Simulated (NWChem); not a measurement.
System: CH$_{6}$BF$_{2}$N; SMILES of its parts CB(F)F.N

```xyz
11

B      0.1636    -0.1042     0.0000
F      0.8713     0.2067     1.1491
F      0.8713     0.2067    -1.1491
C     -0.5566    -1.5306     0.0000
H      0.2134    -2.3190     0.0000
H     -1.1819    -1.6997    -0.8928
H     -1.1819    -1.6997     0.8928
N     -1.0296     1.0919     0.0000
H     -1.6191     1.0280    -0.8300
H     -0.5664     2.0027     0.0000
H     -1.6191     1.0280     0.8300
```
Atoms are numbered in this order, from 1.

Program: NWChem. All runs use the structure optimised with PBE0/def2-SVP. Level PBE/def2-SVP: energy and gradient; each run changes one setting, and changes count from the defaults (medium grid, exact Coulomb integrals, symmetry on).

Q: Which setting moves the energy most, and by about how much (extra-fine grid; Coulomb fitting, Ahlrichs set; Becke weights; defaults; tight SCF thresholds and tolerances)?

A: Coulomb fitting, Ahlrichs set, by about 400 μHa.
| setting | size of the energy change (μHa) | largest change of a gradient component (μHa/bohr) |
|---|---|---|
| defaults | < 10 | < 30 |
| Coulomb fitting, Ahlrichs set | 400 | < 30 |
| extra-fine grid | < 10 | 30 |
| Becke weights | 10 | 300 |
| tight SCF thresholds and tolerances | < 10 | < 30 |
